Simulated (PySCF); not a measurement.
# Ge(NMeEt)2H2: computed shieldings and shifts

Ge(NMeEt)2H2, C6H18GeN2.

Cartesian coordinates in Å; atom numbers follow the order of the lines, from 1:
```xyz
27

Ge   -0.6975   -0.0062   -0.4832
N    -0.5956    0.3857    1.3032
C     0.0345   -0.5584    2.1904
C    -1.5023    1.3299    1.9127
C    -2.8150    0.7458    2.4257
H     0.5639   -0.0321    3.0072
H    -0.6656   -1.2774    2.6630
H     0.7856   -1.1411    1.6349
H    -0.9772    1.8324    2.7493
H    -1.7242    2.1233    1.1783
H    -3.4368    1.5257    2.8926
H    -3.3943    0.2969    1.6026
H    -2.6447   -0.0375    3.1807
N     1.0236   -0.3637   -0.9934
C     2.0497    0.6112   -0.7247
C     1.3170   -1.3379   -2.0177
C     1.3637   -0.7989   -3.4436
H     3.0106    0.1118   -0.4972
H     2.2368    1.3180   -1.5587
H     1.7713    1.2056    0.1594
H     2.2873   -1.8188   -1.7802
H     0.5625   -2.1412   -1.9606
H     1.6174   -1.5975   -4.1583
H     0.3892   -0.3768   -3.7374
H     2.1186   -0.0049   -3.5535
H    -1.3537    1.2493   -1.1084
H    -1.4774   -1.2888   -0.8627
```

GIAO calculations in PySCF 2.14 on the PBE0-D3(BJ)/def2-SVP structure: isolated species, non-relativistic, equivalent atoms averaged; basis pcSseg-1 (pcSseg-2 on Ge).

**Question.** Give the isotropic shieldings (ppm) with B3LYP, PBE, PBE0.

**Answer.** 
```tsv
atoms	environment	B3LYP	PBE	PBE0
Ge1	germanium bonded to 2 N, 2 H	1308	1281	1340
N2/N14	nitrogen bonded to 2 C, Ge	217.1	211.2	226.3
C4/C16	carbon bonded to C, N, 2 H	127.8	127.5	134.5
C3/C15	carbon bonded to N, 3 H	144.4	144.9	150.3
C5/C17	carbon bonded to C, 3 H	162.7	164.1	168.3
H26/H27	hydrogen on a germanium bonded to 2 N	26.34	25.83	26.21
H9/H10/H21/H22	hydrogen on a carbon bonded to C, N	28.46	28.13	28.37
H6/H7/H8/H18/H19/H20	hydrogen on a carbon bonded to N	28.78	28.52	28.70
H11/H12/H13/H23/H24/H25	hydrogen on a carbon bonded to C	30.38	30.20	30.29
HOMO–LUMO gap (eV)	–	6.56	4.90	7.01
```

**Question.** And the chemical shifts, against references computed in the same way?

**Answer.** 
| atoms | nucleus, reference | B3LYP | PBE | PBE0 |
| --- | --- | --- | --- | --- |
| N2/N14 | 15N, NH3 | 46.4 | 53.8 | 39.4 |
| C4/C16 | 13C, TMS | 51.4 | 52.5 | 49.9 |
| C3/C15 | 13C, TMS | 34.8 | 35.2 | 34.1 |
| C5/C17 | 13C, TMS | 16.5 | 16.0 | 16.1 |
| H26/H27 | 1H, TMS | 5.04 | 5.37 | 5.06 |
| H9/H10/H21/H22 | 1H, TMS | 2.92 | 3.07 | 2.89 |
| H6/H7/H8/H18/H19/H20 | 1H, TMS | 2.60 | 2.68 | 2.57 |
| H11/H12/H13/H23/H24/H25 | 1H, TMS | 1.00 | 0.99 | 0.98 |

**Question.** Which part of the shielding of Ge1 depends on the functional?

**Answer.** Diamagnetic: B3LYP 2765, PBE 2765, PBE0 2765 ppm; paramagnetic: B3LYP -1457, PBE -1484, PBE0 -1425 ppm. The diamagnetic part, set mainly by inner electrons, hardly moves; the paramagnetic part goes with low-lying magnetically allowed excitations and carries the spread.

Relativistic effects, spin–orbit coupling among them, are left out; they matter for Ge and for the light atoms bonded to it. Experimental scales use liquid or dissolved standards, which lie at an offset from isolated NH3 (liquid NH3: subtract about 20 ppm).

Wall time of the runs with 27 atoms in the input: B3LYP/pcSseg-1 Ge:pcSseg-2 NMR shielding, 28 s; PBE/pcSseg-1 Ge:pcSseg-2 NMR shielding, 36 s; PBE0/pcSseg-1 Ge:pcSseg-2 NMR shielding, 41 s. They ran on 2 threads of AMD EPYC 9R45. This isn't a like-for-like benchmark. The hosts were shared with other jobs, which can slow a run.
